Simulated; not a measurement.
The numbers below are computed, except where a source is named.
Pb I, configuration [Hg] 6p2 (the NIST ground configuration). Level of theory: non-relativistic Kohn-Sham, exchange-only LDA, spin-unpolarised, spherical densities, point nucleus; relativity is left out, which matters for an element this heavy (a radial shooting solver on a logarithmic mesh with Libxc functionals).

Radial electron density D(r) = 4 pi r^2 rho(r):

r (bohr),D(r) (e/bohr)
0.0006111,1.680
0.0008349,3.022
0.001141,5.365
0.001571,9.482
0.002146,16.11
0.002932,26.43
0.004005,41.40
0.005471,60.87
0.007475,82.24
0.01029,99.87
0.01406,105.8
0.01921,100.4
0.02625,98.12
0.03586,116.6
0.04899,144.3
0.06746,143.1
0.09216,124.1
0.1259,135.4
0.172,130.3
0.235,87.77
0.321,92.55
0.4421,83.00
0.604,38.48
0.8251,25.04
1.127,18.92
1.54,8.497
2.121,3.318
2.897,1.655
3.958,0.7083
5.407,0.1994
7.387,0.03295
10.09,0.002692

D(r) has 4 maxima, at r = 0.0137, 0.0570, 0.145, 0.362 bohr, and minima at 0.0238, 0.0967, 0.263 bohr, inside which lie 1.93, 11.45, 30.63 electrons.

Timing: the run behind this took 0.81 s of wall time on one thread (processor not recorded).
